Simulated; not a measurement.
Calculated with an electronic-structure code (gas phase, PBE0-D4/def2-TZVP geometries, no zero-point term in ΔE). CCSD(T)/CBS adds triple-zeta CCSD(T) − MP2 to the extrapolated MP2 energy (def2 sets, frozen cores). This one scheme is used for every species. Functionals use def2-TZVPP. B3LYP here is the variant with VWN-RPA as its local correlation; programs differ in this. Each species was taken in one conformer, which may not be the lowest.

Consider the hydrogenolysis of the Si–O bond: `O[Si]1(Cl)CN1` + H₂ → `Cl[SiH]1CN1` + H₂O.

```tsv
level	ΔE (kcal/mol)	difference from CCSD(T)/CBS
r2SCAN-D4	20.8	1.8
B3LYP-D4	19.8	0.8
ωB97X-V	19.4	0.4
ωB97M-V	19.8	0.8
B2PLYP	19.3	0.3
PBE	17.0	-2.0
r2SCAN	20.6	1.6
PBE0	17.2	-1.8
B3LYP	18.2	-0.8
HF/def2-TZVPP	18.3	-0.7
MP2/def2-TZVPP	20.5	1.5
SCS-MP2/def2-TZVPP	19.8	0.8
CCSD(T)/def2-TZVPP	19.1	0.1
HF/def2-QZVPP	18.3	-0.7
SCS-MP2/def2-QZVPP	19.8	0.8
HF/CBS(def2)	18.4	-0.6
CCSD(T)/CBS	19.0	0
```

Largest T1 diagnostic among the species: 0.011.

In def2-TZVPP, CCSD(T) changes the Hartree–Fock value by +0.9 kcal/mol (the triples alone add +0.5 kcal/mol) and MP2 changes it by +2.2 kcal/mol. The D4 term adds +1.6 kcal/mol with B3LYP and +0.8 kcal/mol with PBE0; it sums over pairs of atoms, weighted by their polarisabilities, and B3LYP, whose exchange is more repulsive, gets the larger term.

CCSD(T)/CBS has its own doubt, a few kJ/mol and more with outer-core shells, so smaller differences from it don't rank the levels.

Wall-clock times of runs on species here (2 to 9 atoms): B97M-V/def2-TZVPP single point (3 runs), 0.15 to 8 s each on 2 threads; CCSD(T)/def2-TZVPP single point (4 runs), 0.1 to 84 s each on 2 to 4 threads. They ran on Arm Neoverse V2 or Intel Xeon Platinum 8259CL (where recorded). Some hosts were shared, and the program was a development build.
